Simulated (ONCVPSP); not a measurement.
**What one change does to a pseudopotential (U, ONCV)**

ONCVPSP 4.0.1 input, shortened (lines: element, Z, core and valence counts, functional; n l f; lmax; l rc ep ncon nbas qcut; lloc lpopt rc5 dvloc0; l nproj debl; icmod fcfact rcfact), PBE, fully relativistic:

```
  U 92.00   13    5        4      upf
    1    0    2.00
    2    0    2.00
    2    1    6.00
    3    0    2.00
    3    1    6.00
    3    2   10.00
    4    0    2.00
    4    1    6.00
    4    2   10.00
    4    3   14.00
    5    0    2.00
    5    1    6.00
    5    2   10.00
    5    3    3.00
    6    0    2.00
    6    1    6.00
    6    2    1.00
    7    0    2.00
    3
    0    2.70    0.00    5    8    5.10
    1    1.85    0.00    4    8    5.30
    2    4.00    0.00    4    9    4.30
    3    1.15    0.00    4    7    8.70
    4    4    0.85    0.00
    0    2    3.80
    1    1    1.50
    2    2    0.80
    3    2    1.20
    1    0.25    0.00
```

Open shells are filled in proportion to 2j + 1.

Change: local potential polynomial inside 0.85 bohr (lpopt 4, dvloc0 0.5 Ha).

Cutoffs: the cutoffs (Ha) at which the residual kinetic energy of the hardest occupied pseudo-wave falls to 1 and 0.1 mHa per electron; they do not see the model core or the augmentation charge, which bear on the density cutoff. Errors are all-electron minus pseudo energies relative to the spin-unpolarised reference configuration.

**Question.** What does the change do?

**Answer.** The potential gets neither clearly harder nor softer (135 Ha and 158 Ha → 135 Ha and 158 Ha); both files keep a bound ghost (d, f, p, s); the errors of the 3 common tests hardly move; the range in which the f5/2 phases agree widens (upper end 2.7 → 4.4).

| quantity | base | changed |
| --- | --- | --- |
| cutoff, loose | 135 Ha | 135 Ha |
| cutoff, tight | 158 Ha | 158 Ha |
| bound ghosts | s, p3/2, d5/2, f7/2, p1/2, d3/2 | s, p3/2, d5/2, f7/2, p1/2, d3/2 |
| GHOST(+) flags under 300 eV | f5/2 at 78.7 eV | f5/2 at 126.8 eV |
| tests with a reliable result | 3 of 4 | 3 of 4 |
| error for 5f3 6s2 6p6 6d1 7s1, meV [ΔE 6.72 eV] | -0.5 | -0.5 |
| error for 5f3 6s2 6p6 6d1 7s0, meV [ΔE 18.76 eV] | -3.3 | -3.2 |
| error for 5f3 6s2 6p6 6d0 7s2, meV [ΔE 5.40 eV] | -6.3 | -6.4 |
| s: phases at 2.74 bohr within 0.05 rad from the reference energy up to (Ha; the scan ends near 5) | 2.8 | 2.9 |
| p3/2: phases at 1.88 bohr within 0.05 rad from the reference energy up to (Ha; the scan ends near 5) | 1.8 | 1.8 |
| p1/2: phases at 1.88 bohr within 0.05 rad from the reference energy up to (Ha; the scan ends near 5) | 1.7 | 1.7 |
| d5/2: phases at 4.07 bohr within 0.05 rad from the reference energy up to (Ha; the scan ends near 5) | 2.3 | 2.3 |
| d3/2: phases at 4.07 bohr within 0.05 rad from the reference energy up to (Ha; the scan ends near 5) | 4.6 | 4.6 |
| f7/2: phases at 1.16 bohr within 0.05 rad from the reference energy up to (Ha; the scan ends near 5) | to the end of the scan | to the end of the scan |
| f5/2: phases at 1.16 bohr within 0.05 rad from the reference energy up to (Ha; the scan ends near 5) | 2.7 | 4.4 |
| rms error of d²Exc/dni dnj with the model core, mHa | 2.58 | 2.58 |

 A true bound ghost makes a file unfit for plane-wave use even where its test errors are small: the radial tests pick states by their node count and pass the ghost by.

The phases are scanned on a grid, which can step over a narrow ghost, so a range of agreement may be shorter than given.

Time and hardware: of two timed runs behind this, the shorter needed 11 s of wall time and the longer 12 s, on one thread (processor not recorded).
